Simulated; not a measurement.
```yaml
crystal:
  periodic: [false, false, false]
  atoms:
    - {symbol: C, position_ang: [0.533126, -0.944431, -1.483554]}
    - {symbol: C, position_ang: [0.541224, -0.684618, 0.020598]}
    - {symbol: C, position_ang: [-0.087830, -1.866438, 0.744659]}
    - {symbol: C, position_ang: [-0.091921, 0.676841, 0.398517]}
    - {symbol: C, position_ang: [0.518970, 1.814565, -0.409439]}
    - {symbol: C, position_ang: [0.183859, 1.071100, 2.235053]}
    - {symbol: S, position_ang: [0.183859, 1.021100, 2.185053]}
    - {symbol: H, position_ang: [-0.484650, -0.958777, -1.883571]}
    - {symbol: H, position_ang: [0.972666, -1.923282, -1.689460]}
    - {symbol: H, position_ang: [1.107150, -0.203840, -2.041547]}
    - {symbol: H, position_ang: [1.591155, -0.619870, 0.334361]}
    - {symbol: H, position_ang: [-1.094251, -2.070710, 0.369037]}
    - {symbol: H, position_ang: [0.507754, -2.767214, 0.579615]}
    - {symbol: H, position_ang: [-0.149764, -1.691655, 1.819621]}
    - {symbol: H, position_ang: [0.174791, 2.776816, -0.028357]}
    - {symbol: H, position_ang: [0.232928, 1.743123, -1.462072]}
    - {symbol: H, position_ang: [1.610988, 1.797656, -0.353517]}
    - {symbol: H, position_ang: [-2.095835, -0.035826, 0.888169]}
    - {symbol: H, position_ang: [-1.875979, 0.447982, -0.799291]}
    - {symbol: H, position_ang: [-2.008086, 1.676435, 0.461729]}
    - {symbol: H, position_ang: [1.521415, 1.125237, 2.116910]}
basis:
  gaussian: {orbitals: STO-3G, fitting: {mean_field: def2-universal-jkfit}}
hamiltonian: {xc: {name: BHLYP}}
```

```sh
$ dft run in.yaml --threads 2 --pin off --events-out ev --progress --plain --max-ram 32768MiB --backend cpu
```

Output, abridged:

```
Functional definition: BHLYP
830 factors; integrals over basis functions are off by at most 8.7e-3 eV
mean field evaluation 1: about -4118.7556 eV, gradient 1.3e2 eV
mean field evaluation 2: about -4069.8450 eV, gradient 9.2e1 eV
mean field evaluation 4: about -4148.7363 eV, gradient 3.2e1 eV
mean field evaluation 8: about -4156.9145 eV, gradient 2.6e0 eV
mean field evaluation 16: about -4156.9936 eV, gradient 6.3e-2 eV
mean field -4156.99366866 eV, -152.7666996116 hartree, gradient 2.8e-5 eV, S^2 0.000000; 0 other end points of the search recorded, 0 dependent functions left out
reference -4156.99382732 eV, -152.7667054423 hartree; 33, 33 occupied and 20, 20 virtual orbitals, 830 factors
Total energy: -4156.99382732 eV, -152.7667054423 hartree
```

Task: What is wrong with this run?

Result: One atom was put on top of another. Self-consistency was reached. The result belongs to that input, not to the molecule as meant.
